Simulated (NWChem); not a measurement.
```tsv
	SMILES	formula	geometry optimised at
A	C=C=C(N)N	C3H6N2	PBE-D3(BJ)/def2-SVP
B	[Mg]([SH])[SH]	MgH2S2	PBE0/def2-SVP
C	C[SiH2]N	CH7NSi	B3LYP/6-31G* (spherical d)
D	[SeH]C[SeH]	CH4Se2	PBE0/def2-SVP
```

Task: Rank by dipole moment, lowest first, as NWChem gives it at Hartree-Fock/STO-3G. Flexible species stand in one conformer each, which need not be the lowest.

Result: A (0.14 D), B (0.68 D), C (1.10 D), D (1.86 D)
